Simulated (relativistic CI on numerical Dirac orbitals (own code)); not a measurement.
Method of calculation: Dirac-Coulomb-Breit CI, separate exchange-only KLI orbitals for each configuration, a model potential for QED, unscaled Slater integrals (own radial code, finite nucleus).

The strongest absorption lines from the ground level of an ion, among the configurations computed and to levels below about 1440 eV (vacuum wavelength in nm, gf): 1.4698 (0.00018), 2.1151 (0.00096), 3.8300 (2.2), 12.320 (0.26).

**Question.** Which ion is it?
A. Fm XXXIX
B. Hs XLVII
C. Hs XLIX
D. Lv LV

**Answer.** B. Hs XLVII has 62 electrons and the ground level 4f¹⁴5s² ¹S0; the strongest line goes to 4f¹⁴5s5p ¹P°1. The pattern of lines fixes the number of electrons, and along that sequence the line energies rise steadily with the charge (about as its square where n changes within one kind of shell, about linearly where n is kept but much faster in heavy ions where fine structure, which grows about as Z⁴, sets the gap, and irregularly where shells cross), which fixes Z. Configurations outside the model, such as inner-shell arrays, can give stronger lines. At this charge energies of transitions that change n are usually good to better than 1 %, and those within a shell (Δn = 0) to a few per cent.

LS names give the leading component of a level, which can be under half, so a name can repeat, a term be missing and a line seem to break the LS rules.

Time and hardware: the calculation behind this took 1.8 s of wall time on one thread of Intel Xeon 6975P-C (Granite Rapids). The host was shared, so the time is rough.
